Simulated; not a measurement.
`CN=C(O)C=N` + `[OH][AlH2]` → `N=C[O][AlH2]` + `C/N=C/O`  (substitution at a C–C bond)

Computed with an electronic-structure code on PBE0-D4/def2-TZVP structures; ΔE is electronic, products minus reactants. CBS: MP2 limit from def2 TZ/QZ plus the TZ coupled-cluster correction, frozen cores. This one scheme is used for every species. Functionals use def2-TZVPP. B3LYP here is the variant with VWN-RPA as its local correlation; programs differ in this. Each species was taken in one conformer, which may not be the lowest.

| level | ΔE (kJ/mol) |
| --- | --- |
| B3LYP | -5.9 |
| MP2/def2-QZVPP | 10.8 |

Q: What does CCSD(T)/CBS give? (Estimate.)

A: the program gave: +9.1 kJ/mol. The listed levels differ from it by -15.0, 1.7 kJ/mol.

Largest T1 diagnostic among the species: 0.015.

In def2-TZVPP, CCSD(T) changes the Hartree–Fock value by +20.2 kJ/mol (the triples alone add +2.3 kJ/mol) and MP2 changes it by +23.2 kJ/mol. The D4 term adds +4.0 kJ/mol with B3LYP and +2.3 kJ/mol with PBE0; it sums over pairs of atoms, weighted by their polarisabilities, and B3LYP, whose exchange is more repulsive, gets the larger term.

CCSD(T)/CBS has its own doubt, a few kJ/mol and more with outer-core shells, so smaller differences from it don't rank the levels.

Wall times of runs on species here (5 to 12 atoms): PBE0-D4/def2-TZVPP single point (4 runs), 0.7 to 3 s each on 2 to 4 threads; PBE0-D4/def2-TZVP vibrational analysis (3 runs), 22 to 99 s each on 2 threads. They ran on Arm Neoverse V1 or Intel Xeon 6975P-C (where recorded). Some hosts were shared with other jobs. The program was a development build.
